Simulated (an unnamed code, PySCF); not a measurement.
Al(Cl)(Br)(vinyl) (C2H3AlBrCl), SMILES C=[CH][Al]([Cl])[Br]. Atoms are numbered in the order given.

```xyz
8

Al    -0.1860    -0.6355     0.0000
Cl     1.2150    -2.1944     0.0000
Br     0.5817     1.4791     0.0000
C     -2.0825    -0.9592     0.0000
C     -2.9629     0.0540     0.0000
H     -2.4805    -1.9828     0.0000
H     -4.0476    -0.1117     0.0000
H     -2.6424     1.1031     0.0000
```

Coordinates come from a PBE0-D3(BJ)/def2-SVP optimisation. The structure was generated by enumeration; whether it is a known compound was not checked. One conformer was computed; it need not be the lowest.

Two levels are set side by side: PBE-D3(BJ)/def2-SVP (unnamed code) and PBE0-D3(BJ)/def2-SVP (unnamed code). Each level has its own optimised geometry; the coordinates shown are those of the second. Frequencies come from the Hessian of PySCF at each geometry. Differences are taken from unrounded values.

```
quantity                            PBE0-D3(BJ)
----------------------------------  -----------
mean bond length (Å)                      1.558
bond Al1–Cl2 (Å)                          2.096
bond Al1–Br3 (Å)                          2.250
bond Al1–C4 (Å)                           1.924
bond C4–C5 (Å)                            1.342
bond C4–H6 (Å)                            1.098
bond C5–H7 (Å)                            1.097
bond C5–H8 (Å)                            1.097
highest harmonic wavenumber (cm⁻¹)         3224
mean harmonic wavenumber (cm⁻¹)            1099
zero-point energy (kcal/mol)              28.29
```

### Question
What does PBE-D3(BJ) give, and how far is it from PBE0-D3(BJ)? (An estimate is asked for; the answer gives what the named calculation found.)

### Answer

| quantity | PBE-D3(BJ) | PBE-D3(BJ) minus PBE0-D3(BJ) |
|---|---|---|
| mean bond length (Å) | 1.569 | 0.011 |
| bond Al1–Cl2 (Å) | 2.110 | 0.014 |
| bond Al1–Br3 (Å) | 2.266 | 0.016 |
| bond Al1–C4 (Å) | 1.935 | 0.012 |
| bond C4–C5 (Å) | 1.352 | 0.010 |
| bond C4–H6 (Å) | 1.107 | 0.008 |
| bond C5–H7 (Å) | 1.106 | 0.008 |
| bond C5–H8 (Å) | 1.105 | 0.008 |
| highest harmonic wavenumber (cm⁻¹) | 3128 | -96 |
| mean harmonic wavenumber (cm⁻¹) | 1063 | -36 |
| zero-point energy (kcal/mol) | 27.35 | -0.93 |

Exact exchange shortens and stiffens bonds; PBE has none. Differences between two approximate levels are no errors against the true value.
